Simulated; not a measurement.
Molecular dynamics of BF$_{2}$H$_{4}$NO

Input file:

```yaml
crystal:
  periodic: [false, false, false]
  atoms:
    - { symbol: B, position_ang: [0.012357, -0.003629, 0.194851] }
    - { symbol: "N", position_ang: [-0.021731, 0.092075, 1.728336] }
    - { symbol: H, position_ang: [-0.736774, -0.430677, 2.200959] }
    - { symbol: H, position_ang: [0.868238, -0.05359, 2.171895] }
    - { symbol: F, position_ang: [1.249162, -0.037771, -0.304297] }
    - { symbol: O, position_ang: [-0.993979, -0.572834, -0.512786] }
    - { symbol: H, position_ang: [-1.859966, -0.282049, -0.275179] }
    - { symbol: F, position_ang: [-0.397981, 1.784352, 0.352381] }
    - { symbol: H, position_ang: [-0.273629, 1.255823, 1.376039] }
basis:
  gaussian: { orbitals: cc-pVDZ }
hamiltonian:
  xc: hf
md:
  timestep: 0.5
  n_steps: 200
  ensemble: nve
  temperature: 300.0
  initial_velocities: maxwell_boltzmann
  seed: 5878
```

Command:

```bash
$ dft run input.yaml --threads 1 --pin off --max-ram 2048MiB --backend cpu --events-out ev --progress --plain --runs-dir out
```

It starts at the highest image of a converged band. Of that band: Beside the main top the profile has a ripple of under 15 meV (maxima at images 2, 4), which may be a very shallow well or noise. Neighbouring images differ by up to 1.9 eV, so the band resolves the path poorly. A vibrational analysis at the climbing image gives one clearly imaginary mode, 1538i cm⁻¹: a first-order saddle point.

Output, in part (one step line in 3, the closing report, with atoms numbered from 0):

```
md step     0: t =     0.00 fs  T =   300.0 K  F+E_penalty+E_count = -9669.59439185 eV  E_kin = 0.271446 eV  conserved = -9669.32294585 eV  (36 SCF iters)
md step     3: t =     1.50 fs  T =   237.3 K  F+E_penalty+E_count = -9669.53605992 eV  E_kin = 0.214722 eV  conserved = -9669.32133781 eV  (39 SCF iters)
md step     6: t =     3.00 fs  T =   217.9 K  F+E_penalty+E_count = -9669.51902894 eV  E_kin = 0.197201 eV  conserved = -9669.32182820 eV  (39 SCF iters)
md step     9: t =     4.50 fs  T =   207.8 K  F+E_penalty+E_count = -9669.51035493 eV  E_kin = 0.188006 eV  conserved = -9669.32234909 eV  (39 SCF iters)
md step    12: t =     6.00 fs  T =   141.6 K  F+E_penalty+E_count = -9669.44911118 eV  E_kin = 0.128078 eV  conserved = -9669.32103359 eV  (38 SCF iters)
md step    15: t =     7.50 fs  T =   164.7 K  F+E_penalty+E_count = -9669.47069278 eV  E_kin = 0.149052 eV  conserved = -9669.32164030 eV  (37 SCF iters)
md step    18: t =     9.00 fs  T =   203.2 K  F+E_penalty+E_count = -9669.50659747 eV  E_kin = 0.183877 eV  conserved = -9669.32272097 eV  (59 SCF iters)
md step    21: t =    10.50 fs  T =   153.0 K  F+E_penalty+E_count = -9669.45946548 eV  E_kin = 0.138442 eV  conserved = -9669.32102363 eV  (37 SCF iters)
md step    24: t =    12.00 fs  T =   186.2 K  F+E_penalty+E_count = -9669.49042475 eV  E_kin = 0.168434 eV  conserved = -9669.32199109 eV  (37 SCF iters)
md step    27: t =    13.50 fs  T =   226.2 K  F+E_penalty+E_count = -9669.52658161 eV  E_kin = 0.204646 eV  conserved = -9669.32193558 eV  (37 SCF iters)
md step    30: t =    15.00 fs  T =   261.7 K  F+E_penalty+E_count = -9669.55796712 eV  E_kin = 0.236784 eV  conserved = -9669.32118289 eV  (36 SCF iters)
md step    33: t =    16.50 fs  T =   379.4 K  F+E_penalty+E_count = -9669.66587788 eV  E_kin = 0.343298 eV  conserved = -9669.32257996 eV  (37 SCF iters)
md step    36: t =    18.00 fs  T =   463.6 K  F+E_penalty+E_count = -9669.74151112 eV  E_kin = 0.419507 eV  conserved = -9669.32200444 eV  (37 SCF iters)
md step    39: t =    19.50 fs  T =   570.4 K  F+E_penalty+E_count = -9669.83844305 eV  E_kin = 0.516096 eV  conserved = -9669.32234693 eV  (37 SCF iters)
md step    42: t =    21.00 fs  T =   659.5 K  F+E_penalty+E_count = -9669.92008426 eV  E_kin = 0.596711 eV  conserved = -9669.32337277 eV  (36 SCF iters)
md step    45: t =    22.50 fs  T =   631.7 K  F+E_penalty+E_count = -9669.89299369 eV  E_kin = 0.571562 eV  conserved = -9669.32143151 eV  (36 SCF iters)
md step    48: t =    24.00 fs  T =   689.9 K  F+E_penalty+E_count = -9669.94647107 eV  E_kin = 0.624267 eV  conserved = -9669.32220393 eV  (37 SCF iters)
md step    51: t =    25.50 fs  T =   752.6 K  F+E_penalty+E_count = -9670.00392938 eV  E_kin = 0.680964 eV  conserved = -9669.32296497 eV  (59 SCF iters)
md step    54: t =    27.00 fs  T =   789.7 K  F+E_penalty+E_count = -9670.03661231 eV  E_kin = 0.714532 eV  conserved = -9669.32208006 eV  (37 SCF iters)
md step    57: t =    28.50 fs  T =   866.5 K  F+E_penalty+E_count = -9670.10699462 eV  E_kin = 0.784035 eV  conserved = -9669.32295973 eV  (37 SCF iters)
md step    60: t =    30.00 fs  T =   883.2 K  F+E_penalty+E_count = -9670.12100220 eV  E_kin = 0.799148 eV  conserved = -9669.32185469 eV  (37 SCF iters)
md step    63: t =    31.50 fs  T =   955.7 K  F+E_penalty+E_count = -9670.18758734 eV  E_kin = 0.864723 eV  conserved = -9669.32286467 eV  (37 SCF iters)
md step    66: t =    33.00 fs  T =   950.1 K  F+E_penalty+E_count = -9670.18233088 eV  E_kin = 0.859640 eV  conserved = -9669.32269078 eV  (37 SCF iters)
md step    69: t =    34.50 fs  T =   973.4 K  F+E_penalty+E_count = -9670.20229257 eV  E_kin = 0.880738 eV  conserved = -9669.32155471 eV  (37 SCF iters)
md step    72: t =    36.00 fs  T =  1064.1 K  F+E_penalty+E_count = -9670.28719222 eV  E_kin = 0.962857 eV  conserved = -9669.32433571 eV  (37 SCF iters)
md step    75: t =    37.50 fs  T =   982.0 K  F+E_penalty+E_count = -9670.20886130 eV  E_kin = 0.888539 eV  conserved = -9669.32032230 eV  (37 SCF iters)
md step    78: t =    39.00 fs  T =  1102.2 K  F+E_penalty+E_count = -9670.32075282 eV  E_kin = 0.997259 eV  conserved = -9669.32349390 eV  (37 SCF iters)
md step    81: t =    40.50 fs  T =  1089.9 K  F+E_penalty+E_count = -9670.30959046 eV  E_kin = 0.986189 eV  conserved = -9669.32340180 eV  (37 SCF iters)
md step    84: t =    42.00 fs  T =  1026.4 K  F+E_penalty+E_count = -9670.24904646 eV  E_kin = 0.928683 eV  conserved = -9669.32036338 eV  (37 SCF iters)
md step    87: t =    43.50 fs  T =  1159.4 K  F+E_penalty+E_count = -9670.37378588 eV  E_kin = 1.049085 eV  conserved = -9669.32470043 eV  (37 SCF iters)
md step    90: t =    45.00 fs  T =  1069.4 K  F+E_penalty+E_count = -9670.28861590 eV  E_kin = 0.967606 eV  conserved = -9669.32100975 eV  (37 SCF iters)
md step    93: t =    46.50 fs  T =  1120.6 K  F+E_penalty+E_count = -9670.33612793 eV  E_kin = 1.013959 eV  conserved = -9669.32216895 eV  (37 SCF iters)
md step    96: t =    48.00 fs  T =  1174.1 K  F+E_penalty+E_count = -9670.38689463 eV  E_kin = 1.062369 eV  conserved = -9669.32452530 eV  (37 SCF iters)
md step    99: t =    49.50 fs  T =  1060.7 K  F+E_penalty+E_count = -9670.28031482 eV  E_kin = 0.959736 eV  conserved = -9669.32057896 eV  (37 SCF iters)
md step   102: t =    51.00 fs  T =  1111.8 K  F+E_penalty+E_count = -9670.32961025 eV  E_kin = 1.005945 eV  conserved = -9669.32366573 eV  (37 SCF iters)
md step   105: t =    52.50 fs  T =  1053.0 K  F+E_penalty+E_count = -9670.27459524 eV  E_kin = 0.952778 eV  conserved = -9669.32181684 eV  (37 SCF iters)
md step   108: t =    54.00 fs  T =  1054.7 K  F+E_penalty+E_count = -9670.27615458 eV  E_kin = 0.954291 eV  conserved = -9669.32186386 eV  (37 SCF iters)
md step   111: t =    55.50 fs  T =  1096.0 K  F+E_penalty+E_count = -9670.31546899 eV  E_kin = 0.991723 eV  conserved = -9669.32374562 eV  (37 SCF iters)
md step   114: t =    57.00 fs  T =  1072.2 K  F+E_penalty+E_count = -9670.29156663 eV  E_kin = 0.970141 eV  conserved = -9669.32142544 eV  (37 SCF iters)
md step   117: t =    58.50 fs  T =  1117.6 K  F+E_penalty+E_count = -9670.33486732 eV  E_kin = 1.011185 eV  conserved = -9669.32368251 eV  (37 SCF iters)
md step   120: t =    60.00 fs  T =  1057.8 K  F+E_penalty+E_count = -9670.27809007 eV  E_kin = 0.957103 eV  conserved = -9669.32098732 eV  (37 SCF iters)
md step   123: t =    61.50 fs  T =  1133.8 K  F+E_penalty+E_count = -9670.34899221 eV  E_kin = 1.025902 eV  conserved = -9669.32308975 eV  (37 SCF iters)
md step   126: t =    63.00 fs  T =  1132.0 K  F+E_penalty+E_count = -9670.34738887 eV  E_kin = 1.024266 eV  conserved = -9669.32312302 eV  (37 SCF iters)
md step   129: t =    64.50 fs  T =  1115.6 K  F+E_penalty+E_count = -9670.33068507 eV  E_kin = 1.009421 eV  conserved = -9669.32126421 eV  (37 SCF iters)
md step   132: t =    66.00 fs  T =  1200.6 K  F+E_penalty+E_count = -9670.41093577 eV  E_kin = 1.086321 eV  conserved = -9669.32461457 eV  (36 SCF iters)
md step   135: t =    67.50 fs  T =  1073.8 K  F+E_penalty+E_count = -9670.29233248 eV  E_kin = 0.971554 eV  conserved = -9669.32077844 eV  (37 SCF iters)
md step   138: t =    69.00 fs  T =  1108.9 K  F+E_penalty+E_count = -9670.32591738 eV  E_kin = 1.003398 eV  conserved = -9669.32251912 eV  (37 SCF iters)
md step   141: t =    70.50 fs  T =  1107.8 K  F+E_penalty+E_count = -9670.32664815 eV  E_kin = 1.002382 eV  conserved = -9669.32426606 eV  (37 SCF iters)
md step   144: t =    72.00 fs  T =   987.2 K  F+E_penalty+E_count = -9670.21337023 eV  E_kin = 0.893251 eV  conserved = -9669.32011970 eV  (37 SCF iters)
md step   147: t =    73.50 fs  T =  1082.3 K  F+E_penalty+E_count = -9670.30363335 eV  E_kin = 0.979246 eV  conserved = -9669.32438770 eV  (36 SCF iters)
md step   150: t =    75.00 fs  T =  1010.0 K  F+E_penalty+E_count = -9670.23531680 eV  E_kin = 0.913877 eV  conserved = -9669.32144002 eV  (37 SCF iters)
md step   153: t =    76.50 fs  T =  1030.9 K  F+E_penalty+E_count = -9670.25469962 eV  E_kin = 0.932813 eV  conserved = -9669.32188692 eV  (37 SCF iters)
md step   156: t =    78.00 fs  T =  1087.3 K  F+E_penalty+E_count = -9670.30785664 eV  E_kin = 0.983786 eV  conserved = -9669.32407018 eV  (37 SCF iters)
md step   159: t =    79.50 fs  T =  1024.6 K  F+E_penalty+E_count = -9670.24821346 eV  E_kin = 0.927052 eV  conserved = -9669.32116172 eV  (37 SCF iters)
md step   162: t =    81.00 fs  T =  1059.6 K  F+E_penalty+E_count = -9670.28233673 eV  E_kin = 0.958744 eV  conserved = -9669.32359271 eV  (37 SCF iters)
md step   165: t =    82.50 fs  T =  1006.0 K  F+E_penalty+E_count = -9670.23172716 eV  E_kin = 0.910278 eV  conserved = -9669.32144883 eV  (38 SCF iters)
md step   168: t =    84.00 fs  T =  1053.2 K  F+E_penalty+E_count = -9670.27536346 eV  E_kin = 0.952917 eV  conserved = -9669.32244688 eV  (38 SCF iters)
md step   171: t =    85.50 fs  T =  1083.3 K  F+E_penalty+E_count = -9670.30355080 eV  E_kin = 0.980207 eV  conserved = -9669.32334364 eV  (37 SCF iters)
md step   174: t =    87.00 fs  T =  1075.2 K  F+E_penalty+E_count = -9670.29408970 eV  E_kin = 0.972878 eV  conserved = -9669.32121168 eV  (37 SCF iters)
md step   177: t =    88.50 fs  T =  1153.0 K  F+E_penalty+E_count = -9670.36761870 eV  E_kin = 1.043275 eV  conserved = -9669.32434363 eV  (37 SCF iters)
md step   180: t =    90.00 fs  T =  1056.1 K  F+E_penalty+E_count = -9670.27649662 eV  E_kin = 0.955553 eV  conserved = -9669.32094345 eV  (37 SCF iters)
md step   183: t =    91.50 fs  T =  1111.7 K  F+E_penalty+E_count = -9670.32839371 eV  E_kin = 1.005910 eV  conserved = -9669.32248383 eV  (37 SCF iters)
md step   186: t =    93.00 fs  T =  1147.4 K  F+E_penalty+E_count = -9670.36193922 eV  E_kin = 1.038172 eV  conserved = -9669.32376701 eV  (37 SCF iters)
md step   189: t =    94.50 fs  T =  1100.0 K  F+E_penalty+E_count = -9670.31562680 eV  E_kin = 0.995325 eV  conserved = -9669.32030211 eV  (37 SCF iters)
md step   192: t =    96.00 fs  T =  1222.2 K  F+E_penalty+E_count = -9670.43061692 eV  E_kin = 1.105900 eV  conserved = -9669.32471737 eV  (37 SCF iters)
md step   195: t =    97.50 fs  T =  1128.7 K  F+E_penalty+E_count = -9670.34279402 eV  E_kin = 1.021284 eV  conserved = -9669.32150999 eV  (38 SCF iters)
md step   198: t =    99.00 fs  T =  1118.2 K  F+E_penalty+E_count = -9670.33366501 eV  E_kin = 1.011755 eV  conserved = -9669.32191001 eV  (37 SCF iters)
md step   200: t =   100.00 fs  T =  1159.6 K  F+E_penalty+E_count = -9670.37352098 eV  E_kin = 1.049239 eV  conserved = -9669.32428209 eV  (59 SCF iters)
Total energy: -9670.37352098 eV, -355.3796720815 hartree
Atom 0 at     0.110659    -0.651986     0.433307 Å, force     0.390799    -0.869817    -0.309627 eV/Å
Atom 1 at     0.161400    -1.085778     1.764033 Å, force     0.829009     0.815531     0.684673 eV/Å
Atom 2 at    -0.531863    -1.640263     2.161486 Å, force    -1.327907    -0.781796     0.291653 eV/Å
Atom 3 at     0.777016    -0.793544     2.500674 Å, force     0.331668     0.165113    -0.717045 eV/Å
Atom 4 at     1.188053    -0.130702    -0.145317 Å, force     0.347321     0.644758     0.072171 eV/Å
Atom 5 at    -0.937642    -0.890347    -0.384276 Å, force    -0.055096     0.301593     0.108051 eV/Å
Atom 6 at    -1.689772    -1.104537     0.134399 Å, force    -0.542700    -0.218596    -0.114020 eV/Å
Atom 7 at    -0.614716     3.434330    -0.047297 Å, force     0.349374    -0.200778     0.131053 eV/Å
Atom 8 at     0.186037     3.041161     0.120752 Å, force    -0.322468     0.143992    -0.146911 eV/Å
Dipole moment:    -0.056524    -0.375475     0.775316 e Å
```

The run went to its last step. The conserved energy stayed within 0.38 meV per atom of its start (net change -0.15 meV per atom), so the integration is sound. The kinetic energy rose, since the run started high on the potential surface and went downhill. It ends in pieces (BFH3NO + FH), so much of that is their flight and rotation, not heat. A run of 0.1 ps of so small a system gives no equilibrium averages. The orbitals stay closed-shell, which can raise the energy where a bond breaks towards radicals; this wasn't checked here.

Between its relaxed ends the band would form B1–F8, N2–H9 and break F8–H9. These pairs go: B1–F8 1.84 → 4.18 Å, N2–H9 1.24 → 4.44 Å, F8–H9 1.16 → 0.91 Å. In the last frame they stand as before the step (other bonds may differ from the relaxed reactants and products). It ends as BFH3NO + FH. Pairs count as bonded within 1.25 times the sum of covalent radii (0.12 Å more for H–H).

Last frame:

```xyz
9
Properties=species:S:1:pos:R:3
B 0.111 -0.652 0.433
N 0.161 -1.086 1.764
H -0.532 -1.640 2.162
H 0.777 -0.793 2.501
F 1.188 -0.131 -0.145
O -0.938 -0.890 -0.384
H -1.690 -1.105 0.134
F -0.615 3.434 -0.047
H 0.186 3.041 0.121
```

The run took 5 min on 1 thread of Arm Neoverse V1, with other jobs on the host, peak memory 0.16 GiB.
